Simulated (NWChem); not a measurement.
|  | SMILES | formula | geometry optimised at |
|---|---|---|---|
| A | [NH]=[W](=[NH])([NH2])[OH] | WN3H5O | PBE0/def2-SVP |
| B | [Sr] | Sr | none |
| C | [Cu](<-[NH3])[F] | CuNH3F | PBE0/def2-SVP |
| D | [NH3]->[Cu][Br] | CuNH3Br | PBE0/def2-SVP |

Rank by static isotropic polarisability, lowest first, as NWChem gives it at PBE/def2-SVPD; def2 core potentials past Kr. Flexible species stand in one conformer each, which need not be the lowest.

C (38.8 bohr³), D (63.5 bohr³), A (74.0 bohr³), B (192.4 bohr³)
